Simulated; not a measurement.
Reactions of C2H8BNSi (`B[SiH](C)N=C`).

Computed with an electronic-structure code on PBE0-D4/def2-TZVP structures; ΔE is electronic, products minus reactants. CCSD(T)/CBS is the MP2 limit (def2-TZVPP, def2-QZVPP) plus CCSD(T) − MP2 in def2-TZVPP, frozen cores. This one scheme is used for every species, atoms too. DFT in def2-TZVPP. B3LYP here is the variant with VWN-RPA as its local correlation; programs differ in this. Open shells (•) are unrestricted, without spin–orbit coupling. Spin–orbit coupling would lower the free atoms: a little for B, C, Si. For Br outer-core shells are correlated without core-valence functions, so the limit isn't a true one: a few kJ/mol of doubt a bond, and 10 to 20 or more in all where bonds break to atoms. Scalar relativity is left out up to krypton. Each species was taken in one conformer, which may not be the lowest. Close contacts that the SMILES don't draw, and that count in the energies: H···Al 1.99 Å in `B[NH][AlH][Cl]`; Br···B 2.40 Å in `B[SiH](Br)N=C`.

| reaction | B3LYP-D4 (kJ/mol) | HF/CBS(def2) (kJ/mol) |
| --- | --- | --- |
| `B[SiH](C)N=C` → `BN=C` + `C[SiH]` | 112 | 130 |
| `B[SiH](C)N=C` → B• + 2 C• + 8 H• + N• + Si• | 4740 | 3509 |
| `B[SiH](C)N=C` → `BN([SiH3])C=C` | -146 | -136 |
| `B[SiH](C)N=C` → `C=NBC[SiH3]` | -121 | -95 |
| `B[SiH](C)N=C` + `[NH2][AlH][Cl]` → `B[NH][AlH][Cl]` + `C=N[SiH2]C` | -145 | -135 |
| `B[SiH](C)N=C` + SiH₄ → `B[SiH](C)[SiH3]` + `C=N` | 32 | 55 |
| `B[SiH](C)N=C` → `B[SiH2]N=C` + `[CH2]` (triplet) | 471 | 327 |
| `B[SiH](C)N=C` + HCl → `B[SiH](C)Cl` + `C=N` | -61 | -65 |
| `B[SiH](C)N=C` + HBr → `B[SiH](Br)N=C` + CH₄ | -120 | -86 |
| `B[SiH](C)N=C` + `C=C[SiH2]N` → `BN[SiH2]C=C` + `C=N[SiH2]C` | -171 | -173 |

Q: Give the CCSD(T)/CBS values in the same order. (An estimate is asked.)

A: the program gave: 130, 4703, -146, -111, -149, 30, 480, -64, -118, -170 kJ/mol.

Largest T1 diagnostic: 0.016, for `BN=C`.

Wall-clock times of runs on species here (2 to 13 atoms): PBE0-D4/def2-TZVPP single point (20 runs), 0.2 to 6.5 s each on 2 to 4 threads, plus one NVIDIA H100 GPU for one of the runs; PBE0-D4/def2-TZVP vibrational analysis (19 runs), 1.5 s to 5.3 min each on 2 to 4 threads, plus one NVIDIA H100 GPU for one of the runs. They ran on various AMD EPYC, Arm Neoverse and Intel Xeon processors (where recorded). Some hosts and some GPUs were shared with other jobs. The program was a development build.
